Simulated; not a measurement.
All-electron atom: Cf I in [Rn] 5f10 7s2. All-electron calculation, scalar-relativistic Kohn-Sham, LDA (Slater exchange, Perdew-Wang correlation), spin-unpolarised, spherical densities, finite nucleus; Fermi nuclear charge, rms radius 5.84 fm (estimated from 0.836 A^(1/3) + 0.57 fm). Program: a radial shooting solver on a logarithmic mesh with Libxc functionals. Some entries of the table are withheld. Estimate them.

orbital,occ.,eigenvalue (eV),<r> (bohr),r(max) (bohr)
1s,2,(1),0.01241,0.007219
2s,2,-25950.13,0.05202,0.04373
2p,6,-21063.45,0.04936,0.03807
3s,2,-6682.293,0.1344,0.1243
3p,6,(2),0.1401,0.1287
3d,10,-4292.692,0.1279,0.1055
4s,2,(3),0.2891,0.2759
4p,6,-1326.528,0.3142,0.2979
4d,10,-926.0904,0.3249,0.3004
4f,14,-515.6548,0.3157,0.2574
5s,2,-401.5845,0.5890,0.5632
5p,6,-262.2417,0.6668,0.6293
5d,10,-126.5096,0.7731,(4)
6s,2,-56.3622,1.302,1.186
6p,6,-24.3713,1.661,1.444
5f,10,-4.2542,1.204,0.8719
7s,2,-4.1662,3.892,3.251

Answer. 
(1) 1s eigenvalue (eV): -135388.4
(2) 3p eigenvalue (eV): -5345.388
(3) 4s eigenvalue (eV): -1762.285
(4) 5d r(max) (bohr): 0.7037

Run time: the run behind this took 0.28 s (wall time) on one thread (processor not recorded).
